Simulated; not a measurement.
Redistribution: C4H7NO + BH(CH3)2 → C3H5NO + C3H9B

Species: C4H7NO (methacrylamide) `C=C(C)C(N)=O`, singlet; BH(CH3)2, singlet; C3H5NO (acrylamide) `C=CC(N)=O`, singlet; C3H9B `CBCC`, singlet. The partners trade CH3 for H; both sit on C, so the bond types are kept.

Shapes, held fixed at every level: PBE0-D4/def2-TZVP. Flexible molecules stand in one conformer, not always the lowest. Programs: an electronic-structure code. The zero-point and thermal change to 298 K, harmonic and unscaled (PBE0-D4/def2-TZVP), is +1.5 kJ/mol.

| level | kind | ΔH(298 K) (kJ/mol) | less CCSD(T)/CBS estimate | core time (sum over the molecules) |
| --- | --- | --- | --- | --- |
| SPW92/def2-TZVPP | LDA | +26.2 | +4.1 | 16 s |
| B3LYP-D4/def2-TZVPP | global hybrid | +22.2 | +0.1 | 54 s |
| BHLYP-D4/def2-TZVPP | global hybrid | +21.4 | -0.7 | 36 s |
| wB97X-V/def2-TZVPP | range-separated hybrid | +21.9 | -0.2 | 88 s |
| MP2/def2-SVP | perturbation theory | +26.9 | +4.8 | – |
| CCSD/def2-SVP | coupled cluster or CI | +22.9 | +0.8 | – |
| CCSD(T)/def2-TZVPP | coupled cluster or CI | +23.1 | +1.0 | 43 min |
| CCSD(T)/CBS estimate | coupled cluster or CI | +22.1 | 0.0 | 49 min |

The highest level, CCSD(T)/CBS estimate, gives ΔH(298 K) = +22.1 kJ/mol; the levels span +21.4 to +26.9. The column of differences is taken from that level and isn't an error. No measured value is set beside it here. The CBS estimate extrapolates MP2 from def2-TZVPP and def2-QZVPP and adds CCSD(T) − MP2 in the triple-zeta set, cores frozen. Core time is wall time times threads, on shared x86 and Arm servers, and rough.

Cost: 28 of the runs behind this (inputs of 10 to 13 atoms) took 1 s to 5.8 min of wall time each (median 5 s), on 2 to 4 threads of Arm Neoverse V1 (where recorded). For example: BHLYP-D4/def2-TZVPP single point (4 runs), 2.2 to 3.6 s each; CCSD(T)/def2-TZVPP single point (4 runs), 39 s to 5.8 min each. The times give a sense of scale, and aren't a controlled comparison. Some hosts were shared with other jobs. The program was a development build.
